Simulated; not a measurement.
Ca V, configuration [Ne] 3s2 3p4.

Calculated with a radial shooting solver on a logarithmic mesh with Libxc functionals: Dirac Kohn-Sham, PW91, spin-unpolarised, spherical densities, point nucleus; open shells are shared between the two j in proportion to 2j + 1.

Energy parts (hartree):
| part | energy |
|---|---|
| total | -675.47984 |
| kinetic | 680.89663 |
| electron-nucleus | -1572.74444 |
| Hartree | 250.97332 |
| exchange-correlation | -34.60535 |

Orbitals (lengths in bohr, moments of r in powers of bohr):
\begin{tabular}{lrrr}
orbital & occ. & eigenvalue (hartree) & <1/r> \\ \hline
1s1/2 & 2 & -147.3693 & 19.74 \\
2s1/2 & 2 & -17.35235 & 4.062 \\
2p1/2 & 2 & -14.53242 & 3.989 \\
2p3/2 & 4 & -14.39607 & 3.947 \\
3s1/2 & 2 & -3.58667 & 1.280 \\
3p1/2 & 1.33333 & -2.85934 & 1.181 \\
3p3/2 & 2.66667 & -2.84222 & 1.173 \\
\end{tabular}

The highest occupied level is 3p3/2 at -77.341 eV. Summed over all electrons, <r^2> = 10.12 bohr^2, which gives a Langevin (diamagnetic) susceptibility term of -8.01 x 10^-6 cm^3/mol.

The run behind this needed 0.08 s of wall time on one thread (processor not recorded).
